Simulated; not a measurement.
The protactinium ion Pa4+, 87 electrons, occupied as [Hg] 5f1 6p5.5 7p0.5 (fractional occupations, a model configuration).

Calculated with a radial shooting solver on a logarithmic mesh with Libxc functionals: Dirac Kohn-Sham, PBEsol, spin-unpolarised, spherical densities, finite nucleus; open shells fill j = l - 1/2 first; Fermi nuclear charge, rms radius 5.6995 fm.

Energy parts (eV):
total: -742235.39
kinetic: 902480.32
electron-nucleus: -1906239.37
Hartree: 274060.64
exchange-correlation: -12536.97

Orbitals (lengths in bohr, moments of r in powers of bohr; r(90%) holds 90 % of the orbital's charge):
| orbital | occ. | eigenvalue (eV) | <r^2> | r(90%) | <r> | small-component weight |
|---|---|---|---|---|---|---|
| 1s1/2 | 2 | -112633.3 | 0.0002704 | 0.0257 | 0.01389 | 1.24e-01 |
| 2s1/2 | 2 | -20983.53 | 0.003990 | 0.0909 | 0.05752 | 2.92e-02 |
| 2p1/2 | 2 | -20249.24 | 0.002752 | 0.0788 | 0.04661 | 2.93e-02 |
| 2p3/2 | 4 | -16626.21 | 0.003919 | 0.0922 | 0.05670 | 2.49e-02 |
| 3s1/2 | 2 | -5306.850 | 0.02580 | 0.221 | 0.1497 | 1.00e-02 |
| 3p1/2 | 2 | -4968.441 | 0.02318 | 0.213 | 0.1406 | 9.96e-03 |
| 3p3/2 | 4 | -4136.249 | 0.02932 | 0.238 | 0.1588 | 8.66e-03 |
| 3d3/2 | 4 | -3590.127 | 0.02204 | 0.213 | 0.1370 | 8.55e-03 |
| 3d5/2 | 6 | -3420.199 | 0.02367 | 0.220 | 0.1424 | 8.23e-03 |
| 4s1/2 | 2 | -1371.691 | 0.1200 | 0.467 | 0.3259 | 3.61e-03 |
| 4p1/2 | 2 | -1218.927 | 0.1198 | 0.470 | 0.3243 | 3.51e-03 |
| 4p3/2 | 4 | -1003.086 | 0.1477 | 0.521 | 0.3606 | 3.01e-03 |
| 4d3/2 | 4 | -756.9584 | 0.1477 | 0.531 | 0.3579 | 2.80e-03 |
| 4d5/2 | 6 | -717.1218 | 0.1566 | 0.546 | 0.3689 | 2.68e-03 |
| 4f5/2 | 6 | -393.8921 | 0.1518 | 0.559 | 0.3596 | 2.34e-03 |
| 4f7/2 | 8 | -383.6201 | 0.1563 | 0.567 | 0.3651 | 2.29e-03 |
| 5s1/2 | 2 | -333.3856 | 0.5208 | 0.964 | 0.6825 | 1.15e-03 |
| 5p1/2 | 2 | -274.4377 | 0.5674 | 1.01 | 0.7108 | 1.05e-03 |
| 5p3/2 | 4 | -223.9613 | 0.6996 | 1.12 | 0.7896 | 8.86e-04 |
| 5d3/2 | 4 | -137.1696 | 0.8938 | 1.29 | 0.8874 | 6.98e-04 |
| 5d5/2 | 6 | -129.6729 | 0.9505 | 1.33 | 0.9151 | 6.62e-04 |
| 6s1/2 | 2 | -83.2451 | 2.421 | 2.08 | 1.475 | 2.94e-04 |
| 6p1/2 | 2 | -65.5250 | 2.936 | 2.30 | 1.622 | 2.43e-04 |
| 6p3/2 | 3.5 | -56.1633 | 3.641 | 2.56 | 1.807 | 1.99e-04 |
| 5f5/2 | 1 | -40.5398 | 2.190 | 2.12 | 1.360 | 3.13e-04 |
| 5f7/2 | 0 | -39.6688 | 2.271 | 2.16 | 1.385 | 3.02e-04 |
| 7p1/2 | 0.5 | -25.5540 | 13.23 | 4.83 | 3.456 | 6.63e-05 |
| 7p3/2 | 0 | -23.3198 | 15.66 | 5.24 | 3.761 | 5.77e-05 |

The highest occupied level is 7p1/2 at -25.554 eV. The configuration is held as typed, so some empty levels lie below it. The density falls to 0.001 e/bohr^3 at r = 3.96 bohr. The electron density at the nucleus is 5.715e+06 e/bohr^3. Summed over all electrons, <r^2> = 51.75 bohr^2, which gives a Langevin (diamagnetic) susceptibility term of -41 x 10^-6 cm^3/mol.

The run behind this took 0.17 s of wall time on one thread (processor not recorded).
